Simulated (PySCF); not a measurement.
An unknown gives this computed stick spectrum. Method: TDDFT PBE0/def2-SVPD, vertical, gas phase, core orbitals frozen in the response in PySCF 2.14.0, density-fitted response routines. Geometries: GFN2-xTB, one conformer each.

```
state  E (eV)  λ (nm)       f
   S1    4.86   255.4  0.0001
   S2    5.01   247.6   0.521
   S3    5.69   218.1   0.312
   S4    5.85   212.0  0.0044
   S5    6.52   190.3  0.0044
   S6    6.67   185.8  0.0039
```

Triplets computed (Tamm–Dancoff): 3.60, 3.92 eV.

Orbital energies (eV): HOMO-3 -9.56, HOMO-2 -7.60, HOMO-1 -7.34, HOMO -6.58, LUMO -1.00, LUMO+1 0.35, LUMO+2 0.84.

Question: Which candidate is it? All have the formula C6H9NO2.
A. `[H]/N=C\[C@H]1COCCC1=O`
B. `C=CNC(=O)/C=C/OC`
C. `CCCOC(=O)CC#N`
D. `COC(=O)[C@@H]1C=NCC1`

Answer: B. Its S1 lies at 4.86 eV; the nearest of the others has S1 at 5.21 eV. S1 is HOMO-2→LUMO (97%). Löwdin shares by element: HOMO carbon 49% or more, nitrogen 24%, oxygen 5% or more (atoms not listed hold the other 22%); LUMO carbon 51% or more, oxygen 11% or more (atoms not listed hold the other 38%). At the same level the other candidates give, for their lowest levels:
- `CCCOC(=O)CC#N`: 5.84 eV (f 0.006); 7.46 eV (f 0.028); 7.64 eV (f 0.060); 7.79 eV (f 0.019); 7.84 eV (f 0.012); T1 5.29 eV; HOMO -8.64, LUMO -0.62 eV
- `COC(=O)[C@@H]1C=NCC1`: 5.21 eV (f 0.005); 5.65 eV (f 0.008); 6.72 eV (f 0.015); 7.06 eV (f 0.073); 7.12 eV (f 0.004); T1 4.38 eV; HOMO -7.60, LUMO -0.63 eV
- `[H]/N=C\[C@H]1COCCC1=O`: 4.28 eV (f 0.000); 5.00 eV (f 0.002); 5.55 eV (f 0.007); 6.05 eV (f 0.019); 6.14 eV (f 0.010); T1 3.72 eV; HOMO -7.28, LUMO -1.05 eV

Shape of the structure used: `[CH2:1]=[CH:2][NH:3][C:4](=[O:5])/[CH:6]=[CH:7]/[O:8][CH3:9]`: C1–C2–N3–C4 180°, C2–N3–C4–O5 0°, N3–C4–C6–C7 180°, C6–C7–O8–C9 0°.

Cost: 4 timed runs behind this (TDDFT PBE0/def2-SVPD; inputs of 18 atoms) needed 44 to 95 s of wall time each, on one thread of various Arm Neoverse and Intel Xeon processors. The hosts were shared, so the times are rough.
